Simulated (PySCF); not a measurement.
PySCF input file for AlH3, SMILES [AlH3], M06-2X/def2-TZVPD. Geometry: ωB97X-D3(BJ)/def2-TZVPD. The isomer is the one that the SMILES or the coordinates give; other isomers of the formula were not compared.

```python
import numpy as np
from pyscf import gto, scf, dft, lo
from pyscf.data import radii
from pyscf.prop.polarizability import rks as pol

mol = gto.M(
    atom='''
    Al    0.00000000    0.00000000    0.00000000
    H     1.58269661    0.00000000    0.00000000
    H    -0.79134831    1.37065547    0.00000000
    H    -0.79134830   -1.37065547    0.00000000
    ''',
    basis='def2-TZVPD',
    charge=0,
    spin=0,
    symmetry=True,
    max_memory=1600,
    verbose=4,
)
mf = dft.RKS(mol, xc='m06-2x').density_fit(auxbasis='def2-universal-jkfit')
mf.grids.level = 4
mf.conv_tol = 1e-10
mf.max_cycle = 100
mf.kernel()
mf.analyze()

# [left out here: the lines that compute and print the populations, bond orders and multipoles]
```

It prints:

```
PySCF version 2.14.0

[INPUT] verbose = 4
[INPUT] num. atoms = 4
[INPUT] num. electrons = 16
[INPUT] charge = 0
[INPUT] spin (= nelec alpha-beta = 2S) = 0
[INPUT] symmetry True subgroup None
[INPUT] Mole.unit = angstrom
[INPUT] Symbol           X                Y                Z      unit          X                Y                Z       unit  Magmom
[INPUT]  1 Al     0.000000000000   0.000000000000   0.000000000000 AA    0.000000000000   0.000000000000   0.000000000000 Bohr   0.0
[INPUT]  2 H      1.582696610000   0.000000000000   0.000000000000 AA    2.990863131178   0.000000000000   0.000000000000 Bohr   0.0
[INPUT]  3 H     -0.791348310000   1.370655470000   0.000000000000 AA   -1.495431575037   2.590163449437   0.000000000000 Bohr   0.0
[INPUT]  4 H     -0.791348300000  -1.370655470000   0.000000000000 AA   -1.495431556140  -2.590163449437   0.000000000000 Bohr   0.0

nuclear repulsion = 13.6188280881243
point group symmetry = D3h, use subgroup C2v
symmetry origin: [-1.38777878e-17  0.00000000e+00  0.00000000e+00]
symmetry axis x: [0. 1. 0.]
symmetry axis y: [0. 0. 1.]
symmetry axis z: [1. 0. 0.]
num. orbitals of irrep A1 = 31
num. orbitals of irrep A2 = 6
num. orbitals of irrep B1 = 19
num. orbitals of irrep B2 = 14
number of shells = 30
number of NR pGTOs = 102
number of NR cGTOs = 70
basis = def2-TZVPD
ecp = {}


[settings echo left out]
init E= -243.882082281916
HOMO (A1) = -0.333969408397166  LUMO (B2) = -0.0679255209550371  gap/eV = 7.23942
cycle= 1 E= -244.164489171926  delta_E= -0.282  |g|= 0.122  |ddm|=  1.2
HOMO (B1) = -0.356823422748411  LUMO (B2) = -0.0496596308233817  gap/eV = 8.35835
cycle= 2 E= -244.169229918928  delta_E= -0.00474  |g|= 0.0451  |ddm|= 0.191
HOMO (A1) = -0.356281739643642  LUMO (B2) = -0.0434073455796899  gap/eV = 8.51375
cycle= 3 E= -244.169527722905  delta_E= -0.000298  |g|= 0.0102  |ddm|= 0.0562
HOMO (A1) = -0.357093020542601  LUMO (B2) = -0.0434913753350492  gap/eV = 8.53354
cycle= 4 E= -244.169547866066  delta_E= -2.01e-05  |g|= 0.00147  |ddm|= 0.0119
HOMO (A1) = -0.357109284261668  LUMO (B2) = -0.0438400406543895  gap/eV = 8.52449
cycle= 5 E= -244.16954866605  delta_E= -8e-07  |g|= 0.000189  |ddm|= 0.00184
HOMO (A1) = -0.357062083173014  LUMO (B2) = -0.0437912147551418  gap/eV = 8.52453
cycle= 6 E= -244.169548680654  delta_E= -1.46e-08  |g|= 2.38e-05  |ddm|= 0.000291
HOMO (A1) = -0.357072591771461  LUMO (B2) = -0.0437978683741029  gap/eV = 8.52464
cycle= 7 E= -244.169548680957  delta_E= -3.04e-10  |g|= 3.76e-06  |ddm|= 5.57e-05
HOMO (A1) = -0.357071409895125  LUMO (B2) = -0.0437971586570471  gap/eV = 8.52463
cycle= 8 E= -244.169548680969  delta_E= -1.17e-11  |g|= 4.73e-07  |ddm|= 6.07e-06
HOMO (A1) = -0.357071448782092  LUMO (B2) = -0.0437972266678379  gap/eV = 8.52463
Extra cycle  E= -244.169548680969  delta_E= -2.84e-13  |g|= 1.32e-07  |ddm|= 1.16e-06
converged SCF energy = -244.169548680969
**** SCF Summaries ****
Total Energy =                        -244.169548680969200
Nuclear Repulsion Energy =              13.618828088124323
One-electron Energy =                 -365.860239727054022
Two-electron Energy =                  108.071862957960505
Two-electron Coulomb Energy =          127.777484180018845
DFT Exchange-Correlation Energy =      -19.705621222058340
HOMO-LUMO gap [eV] =                     8.524625788066183
Wave-function symmetry = A1
occupancy for each irrep:     A1   A2   B1   B2
                               5    0    2    1
**** MO energy ****
MO #1 (A1 #1), energy= -56.8434690597942 occ= 2
MO #2 (A1 #2), energy= -4.37716690474607 occ= 2
MO #3 (B2 #1), energy= -2.88342092254473 occ= 2
MO #4 (A1 #3), energy= -2.87759551398978 occ= 2
MO #5 (B1 #1), energy= -2.87759535531416 occ= 2
MO #6 (A1 #4), energy= -0.48317545572062 occ= 2
MO #7 (B1 #2), energy= -0.35707338349988 occ= 2
MO #8 (A1 #5), energy= -0.357071448782092 occ= 2
MO #9 (B2 #2), energy= -0.0437972266678379 occ= 0
MO #10 (A1 #6), energy= 0.0129506883008634 occ= 0
MO #11 (A1 #7), energy= 0.0424300770358208 occ= 0
MO #12 (A1 #8), energy= 0.0544261487597026 occ= 0
MO #13 (B1 #3), energy= 0.0544265415649927 occ= 0
MO #14 (B2 #3), energy= 0.0711694231102165 occ= 0
MO #15 (A2 #1), energy= 0.0711694395739065 occ= 0
MO #16 (B1 #4), energy= 0.102620544487529 occ= 0
MO #17 (A1 #9), energy= 0.102620900358442 occ= 0
MO #18 (A1 #10), energy= 0.129410427933013 occ= 0
MO #19 (A1 #11), energy= 0.167921297112398 occ= 0
MO #20 (B1 #5), energy= 0.167921815072757 occ= 0
MO #21 (A1 #12), energy= 0.18663189562402 occ= 0
MO #22 (B2 #4), energy= 0.200314791539895 occ= 0
MO #23 (B2 #5), energy= 0.224082184538412 occ= 0
MO #24 (A2 #2), energy= 0.224082565734513 occ= 0
MO #25 (B1 #6), energy= 0.259423317885306 occ= 0
MO #26 (B1 #7), energy= 0.289334451683768 occ= 0
MO #27 (A1 #13), energy= 0.289334556753005 occ= 0
MO #28 (A1 #14), energy= 0.302362911251862 occ= 0
MO #29 (B2 #6), energy= 0.30781862250883 occ= 0
MO #30 (A2 #3), energy= 0.325586858867684 occ= 0
MO #31 (B2 #7), energy= 0.325587163413903 occ= 0
MO #32 (B1 #8), energy= 0.413233410713079 occ= 0
MO #33 (A1 #15), energy= 0.413233987646253 occ= 0
MO #34 (A1 #16), energy= 0.451596027730089 occ= 0
MO #35 (B1 #9), energy= 0.485498854350814 occ= 0
MO #36 (A1 #17), energy= 0.485499060822676 occ= 0
MO #37 (A1 #18), energy= 0.56445036903799 occ= 0
MO #38 (A1 #19), energy= 0.628502708192407 occ= 0
MO #39 (B1 #10), energy= 0.628508862717066 occ= 0
MO #40 (B2 #8), energy= 0.794365098975129 occ= 0
MO #41 (A2 #4), energy= 0.794366220390315 occ= 0
MO #42 (B2 #9), energy= 0.821506778480902 occ= 0
MO #43 (B1 #11), energy= 0.835797660318819 occ= 0
MO #44 (A1 #20), energy= 0.855033994154184 occ= 0
MO #45 (A1 #21), energy= 0.874371655533126 occ= 0
MO #46 (B1 #12), energy= 0.874373405874465 occ= 0
MO #47 (A2 #5), energy= 0.8842866517558 occ= 0
MO #48 (B2 #10), energy= 0.884286942194176 occ= 0
MO #49 (A1 #22), energy= 0.964171985951699 occ= 0
MO #50 (B1 #13), energy= 0.964180719689554 occ= 0
MO #51 (A1 #23), energy= 1.12517047025562 occ= 0
MO #52 (B1 #14), energy= 1.73505760889823 occ= 0
MO #53 (A1 #24), energy= 1.7350696399337 occ= 0
MO #54 (B2 #11), energy= 1.75439180909672 occ= 0
MO #55 (B2 #12), energy= 1.84965475498373 occ= 0
MO #56 (A2 #6), energy= 1.8496601245789 occ= 0
MO #57 (B2 #13), energy= 1.94875064946503 occ= 0
MO #58 (A1 #25), energy= 2.1079512327403 occ= 0
MO #59 (B1 #15), energy= 2.10795950547644 occ= 0
MO #60 (A1 #26), energy= 2.11587322614211 occ= 0
MO #61 (B1 #16), energy= 2.21607250728393 occ= 0
MO #62 (A1 #27), energy= 2.29775946416476 occ= 0
MO #63 (B1 #17), energy= 2.29779527179102 occ= 0
MO #64 (A1 #28), energy= 2.79014592575814 occ= 0
MO #65 (B1 #18), energy= 2.88252379281874 occ= 0
MO #66 (A1 #29), energy= 2.88254211481172 occ= 0
MO #67 (A1 #30), energy= 7.55808452282329 occ= 0
MO #68 (B2 #14), energy= 9.24824896581597 occ= 0
MO #69 (B1 #19), energy= 9.48486995919098 occ= 0
MO #70 (A1 #31), energy= 9.48487177973476 occ= 0
 ** Mulliken pop on meta-lowdin orthogonal AOs  **
 ** Mulliken pop  **
pop of  0 Al 1s           1.99998
pop of  0 Al 2s           1.99956
pop of  0 Al 3s           1.03641
pop of  0 Al 4s           0.00583
pop of  0 Al 5s           0.00021
pop of  0 Al 6s           0.00002
pop of  0 Al 2px          1.99990
pop of  0 Al 2py          1.99990
pop of  0 Al 2pz          1.99976
pop of  0 Al 3px          0.73885
pop of  0 Al 3py          0.73885
pop of  0 Al 3pz          0.00008
pop of  0 Al 4px          0.00940
pop of  0 Al 4py          0.00940
pop of  0 Al 4pz          0.00007
pop of  0 Al 5px          0.00086
pop of  0 Al 5py          0.00086
pop of  0 Al 5pz          0.00000
pop of  0 Al 6px          0.00020
pop of  0 Al 6py          0.00020
pop of  0 Al 6pz          0.00008
pop of  0 Al 3dxy         0.00755
pop of  0 Al 3dyz         0.00000
pop of  0 Al 3dz^2        0.00167
pop of  0 Al 3dxz         0.00000
pop of  0 Al 3dx2-y2      0.00755
pop of  0 Al 4dxy         0.00053
pop of  0 Al 4dyz         0.00000
pop of  0 Al 4dz^2        0.00005
pop of  0 Al 4dxz         0.00000
pop of  0 Al 4dx2-y2      0.00053
pop of  0 Al 5dxy         0.00065
pop of  0 Al 5dyz         0.00000
pop of  0 Al 5dz^2        0.00023
pop of  0 Al 5dxz         0.00000
pop of  0 Al 5dx2-y2      0.00065
pop of  0 Al 4f-3         0.00000
pop of  0 Al 4f-2         0.00000
pop of  0 Al 4f-1         0.00009
pop of  0 Al 4f+0         0.00000
pop of  0 Al 4f+1         0.00009
pop of  0 Al 4f+2         0.00000
pop of  0 Al 4f+3         0.00049
pop of  1 H 1s            1.13934
pop of  1 H 2s            0.00092
pop of  1 H 3s            0.00089
pop of  1 H 2px           0.00302
pop of  1 H 2py           0.00083
pop of  1 H 2pz           0.00000
pop of  1 H 3px           0.00032
pop of  1 H 3py           0.00117
pop of  1 H 3pz           0.00000
pop of  2 H 1s            1.13934
pop of  2 H 2s            0.00092
pop of  2 H 3s            0.00089
pop of  2 H 2px           0.00138
pop of  2 H 2py           0.00247
pop of  2 H 2pz           0.00000
pop of  2 H 3px           0.00096
pop of  2 H 3py           0.00053
pop of  2 H 3pz           0.00000
pop of  3 H 1s            1.13934
pop of  3 H 2s            0.00092
pop of  3 H 3s            0.00089
pop of  3 H 2px           0.00138
pop of  3 H 2py           0.00247
pop of  3 H 2pz           0.00000
pop of  3 H 3px           0.00096
pop of  3 H 3py           0.00053
pop of  3 H 3pz           0.00000
 [note: PySCF takes these on meta-Lowdin orbitals]
 ** Mulliken atomic charges  **
charge of    0Al =      0.43946
charge of    1H =     -0.14649
charge of    2H =     -0.14649
charge of    3H =     -0.14649
Dipole moment(X, Y, Z, Debye): -0.00004,  0.00000, -0.00000
Mulliken charges [ 0.3301 -0.1101 -0.11   -0.11  ] spin [0. 0. 0. 0.]
lowdin charges [ 0.5675 -0.1892 -0.1891 -0.1891] spin [0. 0. 0. 0.]
meta_lowdin charges [ 0.4395 -0.1465 -0.1465 -0.1465] spin [0. 0. 0. 0.]
IAO charges [ 0.6363 -0.2121 -0.2121 -0.2121] spin [0. 0. 0. 0.]
bond order Al1-H2: Mayer 0.938, Wiberg (Lowdin) 0.993
bond order Al1-H3: Mayer 0.938, Wiberg (Lowdin) 0.993
bond order H2-H3: Mayer 0.014, Wiberg (Lowdin) 0.133
bond order Al1-H4: Mayer 0.938, Wiberg (Lowdin) 0.993
bond order H2-H4: Mayer 0.014, Wiberg (Lowdin) 0.133
bond order H3-H4: Mayer 0.014, Wiberg (Lowdin) 0.133
dipole / D [-0.  0. -0.] traceless quadrupole (Buckingham) / D A [[-3.163   0.     -0.    ]
 [ 0.     -3.1628  0.    ]
 [-0.      0.      6.3258]]
ESP charges [ 0.8388 -0.2791 -0.2798 -0.2798]
Isotropic polarizability 32.4951354442
Polarizability anisotropy 7.94436847055
```

The calculation finished and met its thresholds.
